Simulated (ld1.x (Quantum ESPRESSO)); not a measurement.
## How hard is this Lr TM potential?

ld1.x (Quantum ESPRESSO) 7.5 input, shortened:

```
&input
   title='Lr', zed=103., rel=1, dft='PBE', iswitch=3,
   config='[Rn] 5f14 6d0 7s2 7p1'
 /
 &inputp
   pseudotype=2, tm=.true., lloc=2,
   nlcc=.true., new_core_ps=.true., rcore=0.65
 /
4
7S  1  0   2.00   0.00  3.28  3.28  0.0
7P  2  1   1.00   0.00  4.20  4.20  0.0
5F  4  3  14.00   0.00  1.35  1.35  0.0
6D  3  2   0.00   0.00  2.60  2.60  0.0
 &test
   configts(1)='5f14 6d0 7s2 7p1'
 /
```

The pseudo-atom Hamiltonian at the reference potential is diagonalised in spherical Bessel functions j_l(qr) that vanish at 20 bohr, with q² up to the cutoff. All-electron valence levels (Ry): 7s -0.4832, 7p -0.1394, 5f -1.0529, 6d -0.2169.

**Question.** How do the lowest levels (Ry) of each channel move with the cutoff, and are there ghosts?

**Answer.**

| cutoff (Ry) | s #1 | s #2 | s #3 | p #1 | f #1 | d #1 | d #2 | Σ f·Δε (mRy) |
| --- | --- | --- | --- | --- | --- | --- | --- | --- |
| 8 | -0.7026 | -0.4784 | -0.0373 | -0.1394 | 0.0790 | -0.1777 | 0.0323 | 15855.4 |
| 15 | -0.9988 | -0.4830 | -0.0373 | -0.1394 | 0.0790 | -0.2152 | 0.0296 | 15845.8 |
| 25 | -1.0034 | -0.4832 | -0.0374 | -0.1394 | 0.0790 | -0.2169 | 0.0295 | 15845.5 |
| 35 | -1.0039 | -0.4832 | -0.0374 | -0.1394 | 0.0790 | -0.2169 | 0.0295 | 15845.3 |
| 50 | -1.0039 | -0.4832 | -0.0374 | -0.1394 | 0.0789 | -0.2169 | 0.0295 | 15844.9 |
| 70 | -1.0039 | -0.4832 | -0.0374 | -0.1394 | 0.0784 | -0.2169 | 0.0295 | 15837.1 |
| 100 | -1.0039 | -0.4832 | -0.0374 | -0.1394 | -0.8201 | -0.2169 | 0.0295 | 3258.8 |
| 140 | -1.0039 | -0.4832 | -0.0374 | -0.1394 | -1.0397 | -0.2169 | 0.0295 | 184.0 |
| 180 | -1.0039 | -0.4832 | -0.0374 | -0.1394 | -1.0525 | -0.2169 | 0.0295 | 4.6 |
| 260 | -1.0039 | -0.4832 | -0.0374 | -0.1394 | -1.0528 | -0.2169 | 0.0295 | 1.3 |
| 400 | -1.0039 | -0.4832 | -0.0374 | -0.1394 | -1.0529 | -0.2169 | 0.0295 | 0.0 |

Result: ghost state, extra bound levels that the all-electron valence spectrum of the same l lacks: s at -13.7 eV (a true bound ghost makes a file unfit for plane-wave use); 10 mRy is reached at 180 Ry and 1 mRy at 300 Ry.

2 of 7 tests not solved or not reliable.

Timing: the calculation behind this took 3.3 s of wall time on one thread (processor not recorded).
